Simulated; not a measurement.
Values are calculated unless marked as measured or tabulated.
Neutral rutherfordium inside a hard spherical wall (all orbitals vanish at R), configuration held at [Rn] 5f14 6d2 7s2 and not refilled when levels cross. Code: a radial shooting solver on a logarithmic mesh with Libxc functionals. Model: scalar-relativistic Kohn-Sham, PBEsol, spin-polarised, spherical densities, finite nucleus; open shells are filled with parallel spins first (spin-orbit coupling, left out, can overturn this in heavy ions); Fermi nuclear charge, rms radius 5.95 fm (estimated from 0.836 A^(1/3) + 0.57 fm). Eigenvalues in eV for spin up, with the zero of energy where the potential of the charges vanishes at infinity; a dash marks a level that is unbound or too diffuse for the functional's potential to be trusted. A positive occupied level is held by the wall or, in an anion where self-interaction has pushed it up, behind a barrier. The pressure on the wall is -dE/dV.

| R (bohr) | E (hartree) | kinetic (hartree) | e(6p) | e(5f) | e(7s) | e(6d) | e(7p, empty) | e(7d, empty) | pressure (GPa) |
|---|---|---|---|---|---|---|---|---|---|
| free | -38452.1887 | 48084.772 | -33.629 | -17.421 | -6.229 | -2.537 | -1.330 | - | 0 |
| 20 | -38452.1887 | 48084.772 | -33.629 | -17.421 | -6.229 | -2.537 | -1.330 | 0.726 | < 0.0001 |
| 12 | -38452.1886 | 48084.774 | -33.611 | -17.403 | -6.217 | -2.522 | -1.271 | 1.978 | 0.00203 |
| 10 | -38452.1878 | 48084.781 | -33.542 | -17.332 | -6.170 | -2.464 | -1.114 | 3.095 | 0.0228 |
| 7 | -38452.1657 | 48084.934 | -32.715 | -16.475 | -5.526 | -1.731 | 0.350 | 8.073 | 1.20 |
| 6 | -38452.1194 | 48085.201 | -31.702 | -15.413 | -4.577 | -0.776 | 2.217 | 12.557 | 5.02 |
| 3.5 | -38450.7475 | 48091.229 | -22.305 | -4.962 | 12.369 | 11.181 | 30.632 | 59.537 | 397 |
| 1.5 | -38365.9409 | 48402.313 | 164.57 | 137.34 | 463.54 | 262.90 | 576.95 | 690.82 | 268000 |

Cost: 8 timed runs behind this needed 0.25 to 0.31 s of wall time each (median 0.29 s), on one thread (processor not recorded).
